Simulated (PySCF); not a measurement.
Species: C4H4N3O2 (doublet state).
Geometry (GFN2-xTB, Å), atoms numbered from 1 in this order:
```xyz
13
C4H4N3O2 angstrom
C      2.774   -0.734    0.415
C      1.458   -0.732   -0.076
O      0.965   -1.486   -0.897
O      0.722    0.294    0.514
C     -0.551    0.490    0.204
N     -1.292    1.445    0.734
C     -2.487    1.274    0.148
N     -2.526    0.276   -0.707
N     -1.291   -0.229   -0.675
H      3.468   -1.470    0.055
H      3.077   -0.006    1.143
H     -3.331    1.896    0.358
H     -0.990   -1.020   -1.232
```

The hyperfine couplings belong to this conformer and change with its torsions.

Identity: `[CH2]C(=O)OC1=NC=NN1` [radical].

The calculation used UKS B3LYP, pcH-1 on C H N O, non-relativistic, mean-field spin-orbit, GIAO (PySCF). Isolated species at its GFN2-xTB geometry (one conformer only). A GFN2-xTB geometry isn't a minimum of the functional, and hyperfine couplings can be far from their values at a DFT geometry. The SCF solution wasn't tested for stability.

The largest Mulliken spin populations are on C1 (+0.89), O3 (+0.19) and C2 (-0.09). The angles at C1 add up to 360.0°, so it is planar; its axial dipolar tensor and the negative couplings of its protons fit spin in a p orbital normal to that plane.

(1) McConnell's relation a(H) = Q·ρ ties the coupling of a proton on a planar π carbon to the spin population of that carbon. What Q do the computed values give?

Results:

(1) 
| H | C | ρ(C) | a(H) (G) | a/ρ (G) |
| --- | --- | --- | --- | --- |
| H10 | C1 | +0.891 | -19.61 | -22.0 |
| H11 | C1 | +0.891 | -19.65 | -22.1 |

These protons share one ρ (within 0.01), so their mean ratio, Q = -22.0 G, is no test of linearity. In every row coupling and population have opposite signs.

Couplings in gauss use g_iso = 2.0038.

Time and hardware: the PySCF run behind this (13 atoms in its input) took 2 min of wall time on one thread of Arm Neoverse N1, with a peak memory of 0.97 GiB. The host was shared, so the time is rough.
